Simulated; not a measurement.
The numbers below are computed, except where a source is named.
Cf XV, configuration [Hg] 5f3 6p1.

Level of theory: non-relativistic Kohn-Sham, PBE, spin-polarised, spherical densities, point nucleus; open shells are filled with parallel spins first (spin-orbit coupling, left out, can overturn this in heavy ions); relativity is left out, which matters for an element this heavy (a radial shooting solver on a logarithmic mesh with Libxc functionals).

Energy parts (hartree):
| part | energy |
|---|---|
| total | -29765.6424 |
| kinetic | 29760.5546 |
| electron-nucleus | -69809.7658 |
| Hartree | 10756.1950 |
| exchange-correlation | -472.6262 |

Orbitals (lengths in bohr, moments of r in powers of bohr; r(90%) holds 90 % of the orbital's charge):
orbital  occ.  eigenvalue (hartree)  r(90%)      <r>
1s up       1             -4219.251  0.0274  0.01542
1s down     1             -4219.248  0.0274  0.01542
2s up       1             -749.2463  0.0985  0.06440
2s down     1             -749.2427  0.0985  0.06440
2p up       3             -726.7706  0.0874  0.05426
2p down     3             -726.7670  0.0874  0.05426
3s up       1             -199.9570   0.232   0.1595
3s down     1             -199.9250   0.232   0.1595
3p up       3             -188.8148   0.224   0.1510
3p down     3             -188.7848   0.224   0.1510
3d up       5             -167.9941   0.201   0.1305
3d down     5             -167.9715   0.201   0.1305
4s up       1             -59.11556   0.478   0.3362
4s down     1             -59.10134   0.477   0.3362
4p up       3             -53.85342   0.480   0.3345
4p down     3             -53.83816   0.480   0.3344
4d up       5             -44.01320   0.482   0.3282
4d down     5             -43.99536   0.482   0.3281
4f up       7             -30.30328   0.474   0.3100
4f down     7             -30.27687   0.474   0.3100
5s up       1             -20.10149   0.940   0.6714
5s down     1             -19.99722   0.939   0.6705
5p up       3             -17.93823   0.976   0.6922
5p down     3             -17.83070   0.974   0.6911
5d up       5             -14.06932    1.06   0.7421
5d down     5             -13.95521    1.06   0.7407
5f up       3              -9.29559    1.27   0.8631
5f down     0              -9.17169    1.27   0.8616
6s up       1              -9.07650    1.75    1.268
6s down     1              -8.95549    1.76    1.272
6p up       1              -8.23596    1.84    1.331
6p down     0              -8.12134    1.85    1.338

The highest occupied level is 6p up at -224.11 eV. The configuration is held as typed, so some empty levels lie below it. Virial ratio -V/T = 2.00017. Summed over all electrons, <r^2> = 22.73 bohr^2, which gives a Langevin (diamagnetic) susceptibility term of -18 x 10^-6 cm^3/mol.

The run behind this took 0.27 s (wall time) on one thread (processor not recorded).
